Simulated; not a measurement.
Trial structure: ZrHCl3, start shape: square planar, trans Cl/Cl, Cl/H.

```xyz
5

Zr     0.0000    -0.1376     0.0000
Cl     2.6848    -0.1376     0.0000
Cl     0.0000     2.5471     0.0000
Cl    -2.6848    -0.1376     0.0000
H      0.0000    -2.1342     0.0000
```
Charge 0, spin multiplicity 1.

Level of theory: PBE-D3(BJ)/def2-TZVP with def2 ECPs, restricted.

After 6 energy evaluations the energy has fallen by 153.8 kJ/mol and the intended bonds are there, in a shape that is four-coordinate with largest angles of 180° and 165°, trans Cl/Cl, Cl/H. The end point (C2v): saddle of order 2, 695i, 73i cm⁻¹. The lowest imaginary mode moves mainly H5. The symmetry of the start probably held the run here.
Pushed off the saddle, the structure relaxes by a further 216.2 kJ/mol and now the bonds are those of the previous point, in a shape that is tetrahedral (now against before: Cl–Zr 2.33 against 2.36/2.41 Å; H–Zr 1.84 against 1.88 Å; sorted bond angles differing by up to 75°). The end point (C3v): minimum.

Final geometry:
```xyz
5

Zr     0.0000     0.0028     0.0352
Cl     1.9469    -0.5366    -1.1205
Cl     0.0000     2.1657     0.8949
Cl    -1.9469    -0.5366    -1.1205
H      0.0000    -1.0953     1.5089
```

Bonds are judged by distance (1.2 times the sum of covalent radii, 1.32 for bridging hydrogen, 1.5 where pieces are held stiffly; atoms across a flat four-ring of two O, N, S or halogen bridges, and doubly bridged s-block atoms, are not joined).
